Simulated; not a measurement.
Rn6+, configuration [Hg].

All-electron calculation, scalar-relativistic Kohn-Sham, LDA (Slater exchange, VWN5 correlation), spin-polarised, spherical densities, finite nucleus; Fermi nuclear charge, rms radius 5.6915 fm. Program: a radial shooting solver on a logarithmic mesh with Libxc functionals.

Energy parts (eV):
total: -640211.94
kinetic: 733403.62
electron-nucleus: -1600313.95
Hartree: 237719.84
exchange-correlation: -11021.46

Orbitals (lengths in bohr, moments of r in powers of bohr; r(90%) holds 90 % of the orbital's charge):
| orbital | occ. | eigenvalue (eV) | <r^4> | r(90%) |
|---|---|---|---|---|
| 1s | 2 | -98548.98 | 2.790e-07 | 0.0277 |
| 2s | 2 | -18007.44 | 0.00003943 | 0.0986 |
| 2p | 6 | -15294.00 | 0.00003378 | 0.0948 |
| 3s | 2 | -4470.013 | 0.001403 | 0.240 |
| 3p | 6 | -3702.381 | 0.001601 | 0.248 |
| 3d | 10 | -2963.718 | 0.001229 | 0.233 |
| 4s | 2 | -1118.877 | 0.02966 | 0.511 |
| 4p | 6 | -867.3245 | 0.04022 | 0.552 |
| 4d | 10 | -590.2869 | 0.05233 | 0.592 |
| 4f | 14 | -288.1165 | 0.07157 | 0.638 |
| 5s | 2 | -271.9815 | 0.6139 | 1.09 |
| 5p | 6 | -197.9591 | 1.033 | 1.24 |
| 5d | 10 | -115.6580 | 2.462 | 1.55 |
| 6s | 2 | -85.7321 | 13.52 | 2.36 |
| 6p | 0 | -66.7430 | 25.00 | 2.75 |
| 7s | 0 | -41.0024 | 159.5 | 4.34 |

The highest occupied level is 6s at -85.732 eV. The electron density at the nucleus is 4.076e+06 e/bohr^3 (large components only). Summed over all electrons, <r^2> = 31.71 bohr^2, which gives a Langevin (diamagnetic) susceptibility term of -25.1 x 10^-6 cm^3/mol. For comparison, the ionisation energy in NIST's Atomic Spectra Database is 88 eV (theoretical). In exact Kohn-Sham theory the highest level is minus the ionisation energy, but local and semilocal functionals leave it too shallow, through self-interaction and a potential that decays too fast; potentials with the right tail come closer. The density falls to 0.001 e/bohr^3 at r = 2.97 bohr.

Beside tabulated values, note that scalar-relativistic runs lack spin-orbit coupling.

The run behind this took 0.3 s on one thread (processor not recorded).
